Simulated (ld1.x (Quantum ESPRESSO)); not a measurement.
# Scattering properties, TM potential for potassium (K)

- Element: potassium
- Generator: ld1.x (Quantum ESPRESSO) 7.5
- Type: norm-conserving Troullier–Martins (Kleinman–Bylander form)
- Functional: PBE
- Relativity: scalar-relativistic
- Frozen core: [Ne] 3s2
- Valence charge: 7
- Reference configuration: 3p6 4s1 4p0
- Partial waves: 4s (bound): rc 3.85 bohr; 3p (bound): rc 1.45 bohr; 3d channel at 0.15 Ry: rc 3.00 bohr; 4f channel at 0.25 Ry: rc 3.90 bohr
- Local potential: all-electron potential smoothed inside 1.20 bohr (lloc = -1)
- Core correction: none

The phase is arctan(r·u′/u) with u = r·R(r), unwrapped; energies in Ry, scanned from -3 to 5 Ry. A pole is an energy at which the radial function vanishes at the test radius. The pseudo phase is shifted by a multiple of π to meet the all-electron one at the reference energy, and phase errors are pseudo minus all-electron; the curves can meet again beyond the range given. Levels narrower than the energy grid can be missing from the lists of poles. Where the grid stepped over a known ghost or core level, its pole and its step of π were put in at the level’s energy.

Question: For each channel, where are the poles, and over which energies does the pseudopotential scatter like the atom?

Answer:

| channel | radius (bohr) | reference energy (Ry) | poles, all-electron | poles, pseudo | unbroken range about the reference energy with phases within 0.05 rad | phase error 1 Ry above the reference energy (rad) |
| --- | --- | --- | --- | --- | --- | --- |
| s | 4.26 | -0.17 | -2.60, 0.55, 3.56 | 0.48, 1.69, 4.76 | -2.6 to 0.7 | -0.093 |
| p | 4.26 | -1.38 | -1.37, 1.02, 4.09 | -1.37, 1.01, 4.03 | below 2.2 | -0.000 |
| d | 4.26 | 0.15 | 0.31, 1.92, 4.86 | 0.31, 2.08 | below 0.7 | +0.102 |
| f | 4.26 | 0.25 | 1.87, 4.48 | 1.92 | below 2.5 | +0.007 |

Note: ghost state, extra bound levels that the all-electron valence spectrum of the same l lacks: s at -100.9 eV. A true bound ghost makes a file unfit for plane-wave use.

Phases in the f channel:

```tsv
E (Ry)	all-electron	pseudo
-3.00	1.444	1.444
-2.76	1.440	1.440
-2.52	1.435	1.435
-2.28	1.429	1.429
-2.04	1.422	1.422
-1.80	1.415	1.415
-1.56	1.406	1.406
-1.32	1.396	1.396
-1.08	1.383	1.383
-0.84	1.368	1.368
-0.60	1.348	1.348
-0.36	1.322	1.322
-0.12	1.284	1.284
0.12	1.226	1.226
0.36	1.124	1.124
0.60	0.895	0.895
0.84	0.173	0.178
1.08	-0.922	-0.913
1.32	-1.310	-1.303
1.56	-1.462	-1.455
1.80	-1.549	-1.539
2.04	-1.616	-1.600
2.28	-1.683	-1.654
2.52	-1.776	-1.715
2.76	-1.973	-1.800
3.00	-2.853	-1.959
3.24	-4.204	-2.428
3.48	-4.483	-3.717
3.72	-4.584	-4.291
3.96	-4.640	-4.467
4.20	-4.678	-4.550
4.44	-4.708	-4.599
4.68	-4.736	-4.632
4.92	-4.763	-4.657
```

The run behind this needed 1.7 s on one thread (processor not recorded).
